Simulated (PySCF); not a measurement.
This PySCF input asks for the NMR shieldings of `InChI=1S/C4H3FGeN2/c5-4(1-2-7)6-3-8/h1H,6H2/b4-1+`; the geometry comes from GFN2-xTB.

```python
import basis_set_exchange as bse
import numpy as np
from pyscf import gto, dft
from pyscf.prop import nmr

atoms = """
N     3.819365   -0.053931   -0.081923
C     2.684219    0.099477   -0.108681
C     1.288707    0.290775   -0.139395
C     0.400429   -0.663679    0.148416
F     0.812164   -1.898510    0.490003
Ge   -1.553372   -0.525081    0.141203
C    -1.952318    1.316063   -0.192762
N    -2.177112    2.420633   -0.388824
H     0.935490    1.276233   -0.413065
H    -2.144053   -1.352498   -0.957587
H    -2.108095   -0.906811    1.476652
"""
names = dict.fromkeys(["N", "C", "F", "Ge", "H"], "pcSseg-1")
basis = {el: gto.basis.parse(bse.get_basis(n, elements=[el], fmt="nwchem")) for el, n in names.items()}
mol = gto.M(atom=atoms, basis=basis, charge=0, verbose=0)
mf = dft.RKS(mol, xc="PBE0")
mf.grids.level = 2
mf.grids.alignment = dft.numint.BLKSIZE   # the property module wants whole blocks of grid points
mf.conv_tol = 1e-9
mf.kernel()

calc = nmr.RKS(mf)   # GIAO
C = mf.mo_coeff
Co = C[:, mf.mo_occ > 0]
resp = mf.gen_response(singlet=True, hermi=2)
def vind(x):   # induced exchange potential for any number of trial vectors
    d = np.einsum("pi,xij,qj->xpq", C, 2 * x.reshape(-1, C.shape[1], Co.shape[1]), Co, optimize=True)
    return np.einsum("xpq,pi,qj->xij", resp(d - d.transpose(0, 2, 1)), C, Co, optimize=True).ravel()
mo1, _ = nmr.rhf.solve_mo1(calc, with_cphf=vind)
sigma = calc.kernel(mo1)
for i, s in enumerate(sigma):   # ppm
    w = np.linalg.eigvalsh((s + s.T) / 2)
    print("%2d %-2s iso %8.1f  s11 %8.1f  s22 %8.1f  s33 %8.1f" % (i, mol.atom_pure_symbol(i), w.mean(), *w))
```

Problem. What does it print?

Solution. 
```
 0 N  iso    -70.8  s11   -226.8  s22   -202.4  s33    216.9
 1 C  iso     71.5  s11    -42.4  s22    -38.5  s33    295.4
 2 C  iso     84.5  s11    -21.1  s22    119.1  s33    155.4
 3 C  iso     -1.2  s11   -104.3  s22     30.2  s33     70.5
 4 F  iso    241.2  s11     94.2  s22    205.0  s33    424.5
 5 Ge iso   1554.1  s11   1509.5  s22   1549.9  s33   1602.9
 6 C  iso     68.7  s11    -44.4  s22    -40.3  s33    291.0
 7 N  iso   -104.9  s11   -311.6  s22   -308.6  s33    305.4
 8 H  iso     26.1  s11     22.1  s22     25.8  s33     30.4
 9 H  iso     27.0  s11     20.6  s22     21.8  s33     38.5
10 H  iso     27.0  s11     20.6  s22     21.9  s33     38.6
```

These numbers come from an equivalent density-fitted implementation of the same equations, which agrees with the script to about 0.01 ppm for H and up to a few tenths of a ppm for heavy atoms, so last digits may differ.

Relativistic effects, spin–orbit coupling among them, are left out; they matter for Ge and for the light atoms bonded to it.

Size and cost of the density-fitted run: 175 basis functions, 54 s wall time on 1 thread of an Arm Neoverse N1, shared host; peak memory 0.84 GiB.
